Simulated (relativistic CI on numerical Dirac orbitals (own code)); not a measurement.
# Ra XXV: q coefficients and field-shift factors

Method of calculation: Dirac-Coulomb-Breit CI, KLI orbitals optimised for each configuration, derivatives by finite differences, unscaled Slater integrals, QED left out (own radial code, finite nucleus).

Configurations in the expansion (outside the closed core [Kr] 4d10): 4f¹⁴5s²5p², 4f¹⁴5s5p³, 4f¹⁴5s²5p5d, 4f¹⁴5p⁴, 4f¹⁴5s²5d², 4f¹⁴5s5p²5d, 4f¹⁴5s²5p5f, 4f¹²5s²5p⁴. Levels of other configurations are missing.

With x = (α/α₀)² − 1 an excitation energy changes as ω = ω₀ + qx; K = 2q/ω₀ is the relative enhancement. Terms are leading LS components, so labels can repeat. The field-shift factor is F = δν/δ⟨r²⟩ for the transition from the lowest level.

Lowest level 4f¹⁴5s²5p² ³P0.

```
           Level  ω₀ (cm⁻¹)   q (cm⁻¹)      K  F (GHz/fm²)
  4f¹⁴5s²5p² ³P1     379775     547900   2.89         -204
  4f¹⁴5s²5p² ¹D2     400058     547900   2.74         -204
  4f¹⁴5s²5p² ³P2     795543  1.098e+06   2.76         -419
  4f¹⁴5s²5p² ¹S0     839893  1.098e+06   2.61         -420
  4f¹⁴5s5p³ ³P°2     851577     659400   1.55        -2050
  4f¹⁴5s5p³ ³D°1     926310     655700   1.42        -1990
4f¹⁴5s²5p5d ³F°2    1128857     590800   1.05         -226
  4f¹⁴5s5p³ ⁵S°2    1189063  1.042e+06   1.75        -1680
4f¹⁴5s²5p5d ³D°1    1213099     599900  0.989         -354
  4f¹⁴5s5p³ ³D°3    1221263     895100   1.47        -1090
4f¹⁴5s²5p5d ³P°2    1278401     819200   1.28         -835
  4f¹⁴5s5p³ ³D°3    1289744     960100   1.49        -1300
  4f¹⁴5s5p³ ³P°0    1291127   1.19e+06   1.84        -2200
  4f¹⁴5s5p³ ³P°1    1328996  1.191e+06   1.79        -2160
  4f¹⁴5s5p³ ¹D°2    1345517   1.15e+06   1.71        -2010
  4f¹⁴5s5p³ ³S°1    1352802  1.163e+06   1.72        -2160
4f¹⁴5s²5p5d ³D°2    1590809  1.129e+06   1.42         -512
4f¹⁴5s²5p5d ³P°1    1593961  1.151e+06   1.44         -533
 4f¹⁴5s5p²5d ⁵F1    1594715     701900   0.88        -2070
4f¹⁴5s²5p5d ³P°0    1598971  1.125e+06   1.41         -430
4f¹⁴5s²5p5d ³F°3    1600868  1.118e+06    1.4         -389
4f¹⁴5s²5p5d ³P°2    1607280  1.377e+06   1.71        -1040
 4f¹⁴5s5p²5d ³D2    1608186     712600  0.886        -2100
```

At this charge energies of transitions that change n are usually good to better than 1 %, and those within a shell (Δn = 0) to a few per cent.
